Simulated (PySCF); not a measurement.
Electron correlation in Cf⁶²⁺ (californium, charge +62)

[Kr], closed-shell 1S. All numbers are calculated (PySCF 2.14, no relativity, point nucleus, in an even-tempered Gaussian basis (17 s from 10 bohr⁻², ratio 2.5; 11 p from 13 bohr⁻², ratio 2.5; 8 d from 23 bohr⁻², ratio 2.5; 4 f from 65 bohr⁻², ratio 2.7; 4 g from 97 bohr⁻², ratio 2.7)). Frozen: [Ne]; 26 electrons correlated; the 31 highest virtual orbitals of each spin left out.

MP2 pair energies summed by pair of shells (mhartree):

```csv
pair,energy,share (%)
3d-3d,-400.89,30.2
4p-4p,-299.85,22.6
3d-4p,-188.20,14.2
3p-3d,-187.69,14.2
3p-3p,-49.88,3.8
3p-4p,-49.00,3.7
3s-3d,-39.86,3.0
3d-4s,-28.35,2.1
3s-3p,-23.09,1.7
4s-4p,-14.45,1.1
3p-4s,-13.69,1.0
4s-4s,-12.42,0.9
3s-4p,-10.83,0.8
3s-3s,-4.21,0.3
3s-4s,-3.21,0.2
```

Total MP2 correlation energy: -1325.6 mhartree.

At this charge a non-relativistic calculation is a model, useful for the Z dependence of the correlation energy.
